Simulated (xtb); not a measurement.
C6H13O, charge -1, singlet, at a GFN2-xTB geometry (a state made from the parent by changing its charge). Base run: GFN1-xTB (xtb).

Geometry (Å):
```xyz
20

C     -1.6624     0.9161    -1.0392
C     -1.2116     0.7361     0.4078
C     -1.7295    -0.5935     0.9485
C      0.3148     0.7570     0.5232
C      1.0725    -0.2824    -0.4145
C      2.5908    -0.1489    -0.0057
O      0.6275    -1.5118    -0.4026
H     -1.3131     0.0667    -1.6173
H     -1.2445     1.8282    -1.4657
H     -2.7514     0.9684    -1.1043
H     -1.6259     1.5734     1.0037
H     -1.0927    -1.3608     0.4905
H     -2.7783    -0.7533     0.6934
H     -1.6217    -0.6405     2.0321
H      0.5797     0.5304     1.5610
H      0.6864     1.7635     0.2918
H      1.0365     0.2048    -1.4587
H      2.9369     0.8860    -0.0655
H      2.7273    -0.5143     1.0116
H      3.1934    -0.7639    -0.6725
```
Charge -1, spin multiplicity 1.
All else is at xtb's defaults.
Base energy -24.61330 Eh.

Each row names what was changed in the base input (with any setting that the change needs).

```tsv
change	ΔE vs base (kcal/mol)	SCF cycles
base	0.000	9
charge = 1; multiplicity = 1	516.8	14
charge = 0; multiplicity = 4	378.2	26
charge = -1; multiplicity = 3	154.8	20
charge = -2; multiplicity = 2	79.4	21
charge = -1; multiplicity = 5	349.9	23
charge = 0; multiplicity = 2	184.5	11
```

All states are at the same geometry, so the differences are vertical. In GFN-xTB differences between charges lack an empirical shift and aren't ionisation energies, and spin states lack spin polarisation.
